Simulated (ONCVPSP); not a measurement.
chromium (Cr) ONCV: all-electron and pseudo phase curves

ONCVPSP 4.0.1 input, shortened (lines: element, Z, core and valence counts, functional; n l f; lmax; l rc ep ncon nbas qcut; lloc lpopt rc5 dvloc0; l nproj debl; icmod fcfact rcfact), LDA (Perdew-Wang 92), scalar-relativistic:

```
  Cr 24.00    5    2  -001012      upf
    1    0    2.00
    2    0    2.00
    2    1    6.00
    3    0    2.00
    3    1    6.00
    3    2    5.00
    4    0    1.00
    3
    0    2.95    0.00    4    7    2.40
    1    2.85    0.08    4    7    2.90
    2    1.80    0.00    4    8    8.40
    3    3.10    0.28    3    6    3.90
    4    3    1.30    1.00
    0    3    3.50
    1    2    3.20
    2    1    0.60
    3    2    1.40
    3    3.00    1.30
```

In the p channel the program set the typed energies aside and used 0.050, 3.250 Ha.

The phase is arctan(r·R′/R) of the radial function R(r), unwrapped; energies in Ha, scanned from -2 to 5 Ha. A pole is an energy at which the radial function vanishes at the test radius. The pseudo phase is shifted by a multiple of π to meet the all-electron one at the reference energy, and phase errors are pseudo minus all-electron; the curves can meet again beyond the range given. Levels narrower than the energy grid can be missing from the lists of poles. n/a: not evaluated, since a narrow level or a reset projector energy made the automatic matching unsafe.

For each channel, where are the poles, and over which energies does the pseudopotential scatter like the atom?

| channel | radius (bohr) | reference energy (Ha) | poles, all-electron | poles, pseudo | unbroken range about the reference energy with phases within 0.05 rad | phase error 1 Ha above the reference energy (rad) |
| --- | --- | --- | --- | --- | --- | --- |
| s | 2.99 | -0.15 | 0.52, 3.57 | 0.52, 3.57 | the whole range | -0.001 |
| p | 2.89 | 0.05 | 1.04, 4.36 | 1.00, 3.94 | n/a | n/a |
| d | 1.83 | -0.11 | 0.32 | 0.33 | below 0.9 | +0.045 |
| f | 3.16 | 0.28 | 1.65, 3.93 | 1.65, 2.57 | below 2.2 | -0.001 |

Note: no bound ghost flagged; GHOST(+) flagged for f at 67.5 eV, p at 116.5 eV, s at 163.7 eV.

Phases in the s channel:

```
E (Ha)  all-electron  pseudo
 -1.98         1.347   1.346
 -1.80         1.330   1.329
 -1.62         1.309   1.308
 -1.44         1.282   1.282
 -1.26         1.247   1.246
 -1.08         1.196   1.196
 -0.90         1.119   1.118
 -0.72         0.984   0.983
 -0.54         0.700   0.699
 -0.36         0.016   0.015
 -0.18        -0.829  -0.829
  0.00        -1.224  -1.224
  0.18        -1.402  -1.403
  0.36        -1.506  -1.506
  0.54        -1.579  -1.580
  0.72        -1.641  -1.643
  0.90        -1.705  -1.707
  1.08        -1.782  -1.785
  1.26        -1.898  -1.903
  1.44        -2.122  -2.132
  1.62        -2.706  -2.734
  1.80        -3.725  -3.746
  1.98        -4.212  -4.218
  2.16        -4.402  -4.404
  2.34        -4.499  -4.500
  2.52        -4.558  -4.559
  2.70        -4.600  -4.600
  2.88        -4.631  -4.631
  3.06        -4.657  -4.657
  3.24        -4.678  -4.678
  3.42        -4.698  -4.698
  3.60        -4.716  -4.716
  3.78        -4.733  -4.733
  3.96        -4.751  -4.752
  4.14        -4.771  -4.771
  4.32        -4.793  -4.794
  4.50        -4.820  -4.822
  4.68        -4.854  -4.858
  4.86        -4.904  -4.911
```

Cost: the ONCVPSP run behind this took 3 s of wall time on one thread (processor not recorded).
